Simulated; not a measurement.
CH8O2Si2, SMILES `C[SiH](O)[SiH2]O`. The species carries charge 0 and has multiplicity 1.

```xyz
13

C     0.7373    1.8974   -0.6839
Si   -0.4930    0.7155    0.0600
O    -1.5746    0.2633   -1.1090
Si    0.4308   -1.3143    0.8129
O    -0.7534   -2.3802    0.3225
H     0.2214    2.7663   -1.1004
H     1.3087    1.4213   -1.4832
H     1.4370    2.2537    0.0770
H    -1.1934    1.3999    1.1880
H    -1.8860   -0.6430   -1.0362
H     1.7365   -1.6592    0.1727
H     0.6513   -1.4066    2.2867
H    -0.6227   -3.3140    0.4929
```

Question: Give the diagnostics of a CCSD(T)/def2-TZVPP run (frozen core). (Best estimate.)

Answer: Computed: T1 = 0.0116, largest single amplitude 0.014, largest double 0.017, (T) share of the correlation energy 3.4 %, 9 CCSD cycles. The RHF solution is stable towards an unrestricted one. T1 lies under the customary mark of 0.02 for closed shells.
